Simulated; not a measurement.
Species: Sc+. Configuration: [Ar] 3d1 4s1. All-electron calculation, Dirac Kohn-Sham, RPBE, spin-unpolarised, spherical densities, point nucleus; open shells fill j = l - 1/2 first. Program: a radial shooting solver on a logarithmic mesh with Libxc functionals.

X-ray form factor f0, the Fourier transform of the density (f0(0) = 20):

| sin(theta)/lambda (1/angstrom) | f0 (electrons) |
|---|---|
| 0.05 | 19.476 |
| 0.1 | 18.205 |
| 0.15 | 16.691 |
| 0.2 | 15.189 |
| 0.25 | 13.761 |
| 0.3 | 12.439 |
| 0.4 | 10.236 |
| 0.5 | 8.693 |
| 0.6 | 7.682 |
| 0.8 | 6.452 |
| 1 | 5.493 |
| 1.25 | 4.342 |
| 1.5 | 3.351 |
| 2 | 2.094 |

Cost: the calculation behind this took 0.15 s of wall time on one thread of Arm Neoverse N1. The host was shared with other jobs, which can slow a run.
